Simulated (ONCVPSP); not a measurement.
**Building the ONCV potential for antimony (PBE, scalar-relativistic).**

- Element: antimony (Sb)
- Generator: ONCVPSP 4.0.1
- Type: optimised norm-conserving Vanderbilt (ONCV)
- Functional: PBE
- Relativity: scalar-relativistic
- Frozen core: [Ar] 3d10
- Valence charge: 23
- Reference configuration: 4s2 4p6 4d10 5s2 5p3
- Partial waves: 4s+5s: rc 1.10 bohr, ncon 4, nbas 8, qcut 14.3 1/bohr, 3 projectors, debl 2.5 Ha; 4p+5p: rc 1.15 bohr, ncon 4, nbas 7, qcut 14.9 1/bohr, 2 projectors; 4d: rc 1.65 bohr, ncon 4, nbas 9, qcut 7.5 1/bohr, 1 projector
- Local potential: polynomial inside 0.80 bohr (lpopt 5, dvloc0 0 Ha)
- Core correction: Teter function fitted to the true core (icmod 2), fcfact 0.5

Question: Does this generation succeed?

Answer: No. ONCVPSP 4.0.1 stopped with "ERROR pspot: first pseudo wave function has node, program will stop": the optimised pseudo-wave of the first projector has a node, so the radial equation cannot be inverted for a potential. It happened in the s channel.

Cost: the ONCVPSP run behind this lasted 0.23 s of wall time on one thread (processor not recorded). Launch command: `oncvpsp.x < Sb.dat > Sb.out`.
